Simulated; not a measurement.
The numbers below are computed, except where a source is named.
Cm80+, 16 electrons, occupied as [Ne] 3s2 3p4 (the NIST ground configuration).

Code: a radial shooting solver on a logarithmic mesh with Libxc functionals. Model: Dirac Kohn-Sham, LB94 model potential, spin-unpolarised, spherical densities, finite nucleus; open shells fill j = l - 1/2 first; Fermi nuclear charge, rms radius 5.8153 fm.

Energy parts (eV):
kinetic: 828824.74
electron-nucleus: -1494676.64
Hartree: 50477.19
(The LB94 potential has no energy functional, so no total or exchange-correlation energy is given.)

Orbitals (lengths in bohr, moments of r in powers of bohr; r(max) is where P^2 peaks):
| orbital | occ. | eigenvalue (eV) | <1/r> | <r^2> | r(max) |
|---|---|---|---|---|---|
| 1s1/2 | 2 | -136340.9 | 132.6 | 0.0002311 | 0.007504 |
| 2s1/2 | 2 | -31819.48 | 34.17 | 0.003318 | 0.04524 |
| 2p1/2 | 2 | -31108.21 | 34.16 | 0.002254 | 0.03179 |
| 2p3/2 | 4 | -26251.83 | 24.22 | 0.003360 | 0.04117 |
| 3s1/2 | 2 | -12681.66 | 13.24 | 0.01941 | 0.1237 |
| 3p1/2 | 2 | -12416.76 | 13.19 | 0.01704 | 0.1135 |
| 3p3/2 | 2 | -11105.04 | 10.43 | 0.02167 | 0.1301 |

The highest occupied level is 3p3/2 at -11105.0 eV. The electron density at the nucleus is 8.634e+06 e/bohr^3. Summed over all electrons, <r^2> = 0.1413 bohr^2, which gives a Langevin (diamagnetic) susceptibility term of -0.112 x 10^-6 cm^3/mol. For comparison, the ionisation energy in NIST's Atomic Spectra Database is 11100 eV (theoretical). In exact Kohn-Sham theory the highest level is minus the ionisation energy, but local and semilocal functionals leave it too shallow, through self-interaction and a potential that decays too fast; potentials with the right tail come closer.

Beside tabulated values, note that spin-unpolarised runs miss the spin-polarisation part of the exchange energy of open shells.

Time and hardware: the run behind this took 0.07 s of wall time on one thread (processor not recorded).
